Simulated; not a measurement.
Calculated with an electronic-structure code (gas phase, PBE0-D4/def2-TZVP geometries, no zero-point term in ΔE). CCSD(T)/CBS is the MP2 limit (def2-TZVPP, def2-QZVPP) plus CCSD(T) − MP2 in def2-TZVPP, frozen cores. This one scheme is used for every species. Functionals use def2-TZVPP. Each species was taken in one conformer, which may not be the lowest.

Reaction (cleavage of the B–Si bond): `N[SiH]([SiH3])BF` + `N=CO` → `O/C=N/BF` + `N[SiH2][SiH3]`

```
           species  PBE0 energy (Eh)
`N[SiH]([SiH3])BF`        -762.34646
            `N=CO`        -169.75935
        `O/C=N/BF`        -294.46116
   `N[SiH2][SiH3]`        -637.68960
```

Question: Work out ΔE.

Answer: ΔE = (-294.46116) + (-637.68960) − (-762.34646) − (-169.75935) = -0.04495 Eh = -28.2 kcal/mol. CCSD(T)/CBS gives -27.5 kcal/mol.

Largest T1 diagnostic among the species: 0.015.

In def2-TZVPP, CCSD(T) changes the Hartree–Fock value by +3.2 kcal/mol (the triples alone add +0.3 kcal/mol) and MP2 changes it by +1.3 kcal/mol.

Wall-clock times of runs on species here: CCSD(T)/def2-QZVPP single point (2 runs), 20 s to 9.2 min each. They ran on 2 threads of Arm Neoverse V2 (where recorded), plus one NVIDIA H100 GPU for one of the runs. Some shared hosts and GPUs; development build.
